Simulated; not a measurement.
Input (B3LYP-D3(BJ)/def2-TZVP):

Input:
```yaml
crystal:
  periodic: [false, false, false]
  atoms:
    - {symbol: F, position_ang: [-0.50787266, 0.22867063, -1.29537153]}
    - {symbol: C, position_ang: [-0.22477752, 0.23289337, 0.00851591]}
    - {symbol: Cl, position_ang: [-1.04175726, -0.98620372, 0.86484788]}
    - {symbol: I, position_ang: [1.81025422, 0.57225859, 0.40975242]}
basis:
  gaussian:
    orbitals: def2-TZVP
hamiltonian:
  xc: b3lyp
  dispersion: d3bj
magnetization: {spin_polarized: true, initial_magnetization: 1}
relax: {f_tol: 0.002, max_steps: 150}
```

End of the output:

```
integrals: 0.07 GiB planned
1010 factors; their error is unknown
mean field: 0.84 GiB planned
mean field -24380.49565862 eV, -895.9666897609 hartree, gradient 2.4e-5 eV, S^2 0.754800; 0 other end points of the search recorded, 0 dependent functions left out
the calculation of the forces begins
reference -24380.49587161 eV, -895.9666975879 hartree; 29, 28 occupied and 120, 121 virtual orbitals, 1010 factors
relax step   6: F+E_penalty+E_count = -24380.70043243 eV  Δ(F+E_penalty+E_count) = -4.449e-5 eV  max|allowed force component| = 1.846e-2 eV/Å  Δτ_max = 0.0008 Å  (38 SCF iters, accepted)
these checks for a lower state are left out or cut short: starts, cluster_reference, orbital_swaps, neighbouring_geometries, increment
integrals: 0.07 GiB planned
1010 factors; their error is unknown
mean field: 0.84 GiB planned
mean field -24380.49554669 eV, -895.9666856475 hartree, gradient 2.2e-5 eV, S^2 0.754791; 0 other end points of the search recorded, 0 dependent functions left out
the calculation of the forces begins
reference -24380.49575960 eV, -895.9666934716 hartree; 29, 28 occupied and 120, 121 virtual orbitals, 1010 factors
relax step   7: F+E_penalty+E_count = -24380.70039694 eV  Δ(F+E_penalty+E_count) = +3.550e-5 eV  max|allowed force component| = 4.397e-2 eV/Å  Δτ_max = 0.0034 Å  (38 SCF iters, rejected (line search))
these checks for a lower state are left out or cut short: starts, cluster_reference, orbital_swaps, neighbouring_geometries, increment
integrals: 0.07 GiB planned
1010 factors; their error is unknown
mean field: 0.84 GiB planned
mean field evaluation 64: about -24380.2326 eV, gradient 3.7e-4 eV
mean field -24380.49563510 eV, -895.9666888964 hartree, gradient 2.3e-5 eV, S^2 0.754796; 0 other end points of the search recorded, 0 dependent functions left out
the calculation of the forces begins
reference -24380.49584806 eV, -895.9666967224 hartree; 29, 28 occupied and 120, 121 virtual orbitals, 1010 factors
relax step   8: F+E_penalty+E_count = -24380.70046584 eV  Δ(F+E_penalty+E_count) = -3.341e-5 eV  max|allowed force component| = 5.257e-3 eV/Å  Δτ_max = 0.0012 Å  (38 SCF iters, accepted)
these checks for a lower state are left out or cut short: starts, cluster_reference, orbital_swaps, neighbouring_geometries, increment
integrals: 0.07 GiB planned
1010 factors; their error is unknown
mean field: 0.84 GiB planned
mean field -24380.49562734 eV, -895.9666886113 hartree, gradient 2.4e-5 eV, S^2 0.754796; 0 other end points of the search recorded, 0 dependent functions left out
the calculation of the forces begins
reference -24380.49584030 eV, -895.9666964374 hartree; 29, 28 occupied and 120, 121 virtual orbitals, 1010 factors
relax step   9: F+E_penalty+E_count = -24380.70046835 eV  Δ(F+E_penalty+E_count) = -2.510e-6 eV  max|allowed force component| = 6.246e-4 eV/Å  Δτ_max = 0.0005 Å  (38 SCF iters, accepted)
integrals: 0.07 GiB planned
1010 factors; their error is unknown
mean field: 0.84 GiB planned
mean field evaluation 96: about -24380.4956 eV, gradient 5.9e-3 eV
mean field -24380.49562734 eV, -895.9666886113 hartree, gradient 2.4e-5 eV, S^2 0.754796; 1 other end points of the search recorded, 0 dependent functions left out
the calculation of the forces begins
reference -24380.49584030 eV, -895.9666964374 hartree; 29, 28 occupied and 120, 121 virtual orbitals, 1010 factors
Total energy: -24380.70068131 eV, -895.9742242057 hartree
Atom 0 at    -0.512972     0.228956    -1.297395 Å, force    -0.000090    -0.000014     0.000443 eV/Å
Atom 1 at    -0.222130     0.237601    -0.000560 Å, force    -0.000625    -0.000332    -0.000514 eV/Å
Atom 2 at    -1.050329    -0.995485     0.871986 Å, force     0.000265     0.000308    -0.000180 eV/Å
Atom 3 at     1.821277     0.576546     0.413715 Å, force     0.000449     0.000038     0.000251 eV/Å
Dipole moment:     0.101128    -0.020759     0.088077 e Å
```
